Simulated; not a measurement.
Molecule: I2, charge 1, multiplicity 2. 
Coordinates optimised at B3LYP-D3(BJ)/def2-TZVP:
SMILES: I[I+]
```xyz
2

I      0.0000     0.0000    -1.3034
I      0.0000     0.0000     1.3034
```
Charge +1, spin multiplicity 2.

Quantity: vertical ionisation energy (to the triplet state of charge +2; each state is the SCF solution reached for its spin; for the triplet the Hartree-Fock reference is unstable and T1 is 0.019; for the doublet the Hartree-Fock reference is unstable and T1 is 0.014), in eV. Frozen core in correlated methods unless marked; unrestricted references for open shells; no spin-orbit coupling. Frozen are the shells of the preceding noble gas and the d and f shells that filled before the atom's block. Past Kr the def2 sets carry scalar-relativistic core potentials. 

```
level                program  vertical ionisation energy (eV)
-------------------  -------  -------------------------------
SVWN5/def2-TZVPD     unnamed                            15.63
B3LYP/def2-TZVPD     unnamed                                …
PBE0/def2-TZVPD      unnamed                            15.65
CCSD(T)/def2-SVPD    unnamed                            15.30
CCSD(T)/def2-TZVPPD  unnamed                                …
CCSD(T)/def2-QZVPPD  unnamed                            15.61
```

Question: Fill in the missing entries.

Answer: 
- B3LYP/def2-TZVPD, vertical ionisation energy (eV): 15.62
- CCSD(T)/def2-TZVPPD, vertical ionisation energy (eV): 15.46
